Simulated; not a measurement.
The titanium ion Ti4+, configuration [Ar] (the NIST ground configuration).

Method: non-relativistic Kohn-Sham, r2SCAN, spin-polarised, spherical densities, point nucleus; meta-GGA in the generalised Kohn-Sham scheme; computed with a radial shooting solver on a logarithmic mesh with Libxc functionals.

Energy parts (eV):
| part | energy |
|---|---|
| total | -23019.185 |
| kinetic | 23001.116 |
| electron-nucleus | -53544.269 |
| Hartree | 8624.604 |
| exchange-correlation | -1100.636 |

Orbitals (lengths in bohr, moments of r in powers of bohr; <r^-3> diverges for s and p1/2; r(90%) holds 90 % of the orbital's charge):
[
 {"orbital": "1s", "occ.": "2", "eigenvalue (eV)": "-4910.623", "<r^-3>": "-", "<r^4>": "0.0001122", "<r>": "0.07019", "r(90%)": "0.125"},
 {"orbital": "2s", "occ.": "2", "eigenvalue (eV)": "-593.8650", "<r^-3>": "-", "<r^4>": "0.02795", "<r>": "0.3265", "r(90%)": "0.506"},
 {"orbital": "2p", "occ.": "6", "eigenvalue (eV)": "-503.8940", "<r^-3>": "258.2", "<r^4>": "0.02224", "<r>": "0.2905", "r(90%)": "0.477"},
 {"orbital": "3s", "occ.": "2", "eigenvalue (eV)": "-115.0934", "<r^-3>": "-", "<r^4>": "1.904", "<r>": "0.9819", "r(90%)": "1.46"},
 {"orbital": "3p", "occ.": "6", "eigenvalue (eV)": "-90.2536", "<r^-3>": "32.49", "<r^4>": "2.482", "<r>": "1.029", "r(90%)": "1.56"}
]

The highest occupied level is 3p at -90.254 eV. For comparison, the ionisation energy in NIST's Atomic Spectra Database is 99.30 eV (measured). In exact Kohn-Sham theory the highest level is minus the ionisation energy, but local and semilocal functionals leave it too shallow, through self-interaction and a potential that decays too fast; potentials with the right tail come closer. Virial ratio -V/T = 2.00079.

Time and hardware: the run behind this took 0.09 s of wall time on one thread (processor not recorded).
